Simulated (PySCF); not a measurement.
## Quadrupole couplings in Tc(vinyl)(CO)5, C₇H₃O₅Tc

Geometry (Å), atoms numbered from 1 in this order:
```xyz
16

Tc   -0.1449    0.1469   -0.7093
C    -0.1143    0.1278    1.4874
C     0.6135   -0.6479    2.2994
H    -0.7798    0.8438    1.9916
H     1.3195   -1.4059    1.9382
H     0.5391   -0.5615    3.3910
C    -0.1542    0.1536   -2.6797
O    -0.1519    0.1517   -3.8236
C     1.8345    0.1870   -0.5412
O     2.9614    0.2052   -0.3864
C    -2.1229    0.1015   -0.5448
O    -3.2522    0.0742   -0.4028
C    -0.1757    2.1269   -0.5603
O    -0.1962    3.2577   -0.4300
C    -0.1157   -1.8333   -0.5532
O    -0.0947   -2.9616   -0.4097
```

Level of theory for the field gradients with picture change: PBE0/pcSseg-1 (x2c-TZVPall-2c with s functions decontracted on Tc), 2c X2C, spin–orbit coupling included (SNSO), no solvent, Gaussian nuclear model, structure from PBE0-D3(BJ)/def2-SVP (PySCF integrals, density fitting).

Quadrupole moments (barn): 99Tc -0.129, 17O -0.02558. Density functionals give field gradients at transition metals only roughly, most of all for d10 centres.

Problem. Give Vzz, the asymmetry η and eQq/h.

Solution. 
```csv
nucleus,atoms,Vzz (au),η,eQq/h (MHz)
99Tc,Tc1,-1.036,0.02,31.4
17O,O8,-0.233,0.02,1.40
17O,O10/O12/O14/O16,-0.301,0.46,1.81
```

Problem. What do the heavy atoms' gradients become without picture change?

Solution. 
```
atoms  with picture change  without
  Tc1               -1.036   -1.041
```

Vzz in au. Without picture change the untransformed operator acts on decoupled orbitals, whose amplitude near the nucleus is too large.

Run time: the PySCF run behind this (16 atoms in its input) took 14 min (wall time) on one thread of Arm Neoverse V2, with a peak memory of 2.3 GiB. The host was shared with other jobs.
